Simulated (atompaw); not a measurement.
**PBE PAW (atompaw) dataset for Sc, scalar-relativistic all-electron reference.**

Input for atompaw 4.2.0.5:

```
Sc 21
GGA-PBE scalarrelativistic loggrid 1500 logderivrange -6 5 276
4 4 3 0 0 0
4 0 1
4 1 1
3 2 1
0 0 0
c
c
v
v
c
v
v
v
2
3.00 2.95 2.65 1.85
n
n
y
0.2
n
custom rrkj gramschmidtortho sinc
3 -0.5 vpsmatchnc
1.55
3.00
1.75
3.00
3.00
3.00
PWSCFOUT
UPFDX 0.0125d0 UPFXMIN -7.d0 UPFZMESH 21.d0
END
```

Command:

```bash
atompaw < Sc.input > Sc.log
```

Output (summary file):

```
Completed calculations for Sc (AE)

 Exchange-correlation type: GGA, Perdew-Burke-Ernzerhof

 Radial integration grid is logarithmic
 r0 =   3.8866614E-04 h =   8.1619889E-03   n =      1500 rmax =   8.0000000E+01

 Scalar relativistic calculation

 AEatom converged in  34 iterations
   nz     =  21.00
   delta  =       6.980487315206E-16

 All Electron Orbital energies:
  n  l      occupancy      energy
  1  0      2.0000000E+00 -3.2329009E+02
  2  0      2.0000000E+00 -3.4956128E+01
  3  0      2.0000000E+00 -4.1399600E+00
  4  0      1.0000000E+00 -3.5817493E-01
  2  1      6.0000000E+00 -2.8630272E+01
  3  1      6.0000000E+00 -2.5655753E+00
  4  1      1.0000000E+00 -1.4936614E-01
  3  2      1.0000000E+00 -3.2085708E-01

 Total energy
   Total                    :    -1527.90853489608139

 ---
 Completed calculations for Sc (SC)

 Exchange-correlation type: GGA, Perdew-Burke-Ernzerhof

 Radial integration grid is logarithmic
 r0 =   3.8866614E-04 h =   8.1619889E-03   n =      1500 rmax =   8.0000000E+01

 Scalar relativistic calculation

 SCatom converged in   3 iterations
   nz     =  21.00
   delta  =       3.935502056689E-17

 Valence Electron Orbital energies:
  n  l      occupancy      energy
   3  0      2.0000000E+00 -4.1399600E+00
   4  0      1.0000000E+00 -3.5817493E-01
   3  1      6.0000000E+00 -2.5655753E+00
   4  1      1.0000000E+00 -1.4936615E-01
   3  2      1.0000000E+00 -3.2085708E-01

 Total energy
   Total                    :    -1527.90853489661617
   Valence                  :     -156.41974883134247

 PAW parameters:
       lmax =            2
         rc =    3.0065182933998802
        irc =         1098
   rc_shape =    2.9578320685992390
    rc_vloc =    2.6600263427412818
    rc_core =    1.8573400443839991
   Vloc: VPS match (norm-conservation) with l= 3;e=  -5.0000E-01
   Projector type: RRKJ pseudization + Gram-Schmidt ortho.
   Sinc^2 compensation charge shape zeroed at   2.9578E+00

 Number of basis functions     6
 No.   n  nodes  l      Energy         Cp coeff         Occ
  1    3    2    0   -0.4139960E+01  0.1000000E+01  0.2000000E+01
  2    4    3    0   -0.3581749E+00  0.5170643E+00  0.1000000E+01
  3    3    1    1   -0.2565575E+01  0.1000000E+01  0.6000000E+01
  4    4    2    1   -0.1493661E+00  0.6826796E+00  0.1000000E+01
  5    3    0    2   -0.3208571E+00  0.1000000E+01  0.1000000E+01
  6  999    1    2    0.2000000E+00  0.8864220E+00  0.0000000E+00

 Eigenvalues of overlap operator (in the basis of projectors):
    1        7.55554834E-03
    2        2.47726683E-01
    3        6.69155635E-01
    4        2.66518524E+01
    5        3.26963324E+01
    6        1.30423576E+02

 Orbital leakage outside PAW augmentation regions
   orb  is_core?  %out_of_sphere
   1 0    T           0.00
   2 0    T           0.00
   3 0    F           0.07
   4 0    F          65.33
   2 1    T           0.00
   3 1    F           0.33
   4 1    F          85.40
   3 2    F          12.24

 Summary of PAW energies
   Total valence energy     :   -156.41305315128332
   Smooth energy            :    -20.04329572127173
   One center               :   -136.36975743001159
   Smooth kinetic           :     27.07660589224396
   Vloc energy              :    -38.04410387668753
   Smooth exch-corr         :    -11.08822214370238
   One-center xc            :    -66.58517968875390
```

The run took about 3.7 s on one core of a shared server CPU.
